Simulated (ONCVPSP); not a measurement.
# Hardness and transferability of assorted potentials

Generated with ld1.x 7.5 (TM, RRKJ, ultrasoft, PAW), atompaw 4.2 or ONCVPSP 4.0.1. The cutoff is in Ry: for ld1.x and atompaw files where the sum of valence levels is converged to 10 mRy in a Bessel basis, for ONCV files where the hardest occupied wave has 1 mHa per electron of residual kinetic energy. The error is the largest all-electron minus pseudo excitation energy over each file’s own test configurations (ionisations up to +4, promotions, holes and added fractions of an electron), all of which were solved. The labels leave out finer settings (local radius, basis sizes, second energies), which also bear on the numbers. Spin-polarised tests are not counted. The rows are a selection from randomly drawn settings: files with unsolved tests, undetermined cutoffs or missed reference levels are left out.

A true bound ghost makes a file unfit for plane-wave use even where its test errors are small: the radial tests pick states by their node count and pass the ghost by.

```csv
element,potential,cutoff (Ry),largest error (meV),bound ghosts
S,"ONCV, LDA (Perdew-Zunger), scalar-relativistic, rc 0.90/0.80 (sp), local smoothed, core correction yes, reference 2s2 2p6 3s2 3p4, qcut 16/17.3, projectors 2/2",250,+11,none
Ga,"ONCV, PBE, scalar-relativistic, rc 1.80/2.60/1.40 (spd), local smoothed, core correction yes, reference 3d10 4s2 4p0.75, qcut 3.9/3/12.4, projectors 2/2/1",117,-32,none
Sn,"ONCV, LDA (Perdew-Zunger), scalar-relativistic, rc 1.50/1.75/1.70 (spd), local smoothed, core correction yes, reference 4s2 4p6 4d10 5s2 5p1, qcut 10.5/7.5/9.9, projectors 2/2/3",68,-75,none
Cs,"ONCV, revPBE, scalar-relativistic, rc 2.55/2.70/2.25 (spd), local smoothed, core correction yes, reference 5s2 5p6 6s1, qcut 4.9/5/3.9, projectors 2/2/2",15,-42,none
U,"ONCV, LDA (Perdew-Wang 92), non-relativistic, rc 3.20/2.45/1.35/1.65 (spdf), local smoothed, core correction no, reference 5d10 5f3 6s2 6p6 6d1 7s2, qcut 4.6/5.3/13.5/9.7, projectors 2/2/2/2",83,-3.2,s
Lr,"ONCV, PBE, non-relativistic, rc 3.10/2.50/3.20/1.30 (spdf), local smoothed, core correction yes, reference 5f14 6p6 6d0.5 7s1.5 7p1, qcut 1.6/5.3/4.4/14.5, projectors 2/2/2/1",156,-318,s
```

**Question.** Fill in the row for I: ONCV, LDA (Perdew-Wang 92), scalar-relativistic, rc 1.55/1.55/1.45 (spd), local smoothed, core correction yes, reference 4p6 4d10 5s2 5p4.5, qcut 3.3/11.1/10.3, projectors 1/3/1.

**Answer.** cutoff 82 Ry, largest error +194 meV, bound ghosts: s, d.

**Question.** Fill in the row for Co: ONCV, PBE, scalar-relativistic, rc 2.72/2.00/1.55 (spd), local smoothed, core correction yes, reference 3d7 4s2, qcut 2.9/4.6/12.2, projectors 2/3/3.

**Answer.** cutoff 90 Ry, largest error -283 meV, bound ghosts: p.

**Question.** Fill in the row for Gd: ONCV, PBEsol, scalar-relativistic, rc 2.05/2.15/3.45/1.20 (spdf), local smoothed, core correction no, reference 4f7 5s2 5p6 5d1 6s1, qcut 5.3/7.8/3.7/16.6, projectors 2/2/2/2.

**Answer.** cutoff 207 Ry, largest error +99 meV, bound ghosts: s.

Time and hardware: 9 timed runs behind this took 2.3 to 6.8 s of wall time each (median 3.9 s), on one thread (processor not recorded).
